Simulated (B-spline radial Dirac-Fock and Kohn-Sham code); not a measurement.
## Binding energies of Bh¹⁰⁰⁺ at several levels of theory

System: bohrium as Bh¹⁰⁰⁺ in the configuration [He] 2s2 2p3 (predicted ground configuration).

The density-functional columns are spherical, spin-unpolarised Dirac-Kohn-Sham results without Breit or QED terms: −ε is minus the orbital energy of the initial state and ΔSCF the difference of two total energies. The reference in the last column comes from Dirac-Fock energy differences between relaxed states, corrected for Breit and QED terms. All numbers are from an atomic code on a B-spline grid, in eV; a selection of levels is shown. For the 1s level of heavy atoms much of the gap between ΔSCF and the reference is the Breit and QED part, -1155.0 eV here; for other levels the error of the functional can be larger.

```tsv
level	LDA −ε	LDA ΔSCF	Dirac-Fock
K (1s)	183080.5	184187.0	182986.8
L1 (2s)	46075.0	46348.2	46191.5
L2,3 (2p)	39616.4	39900.3	39780.9
```

Values without a named source are computed, but for edge energies of neutral atoms, which are taken from tables.
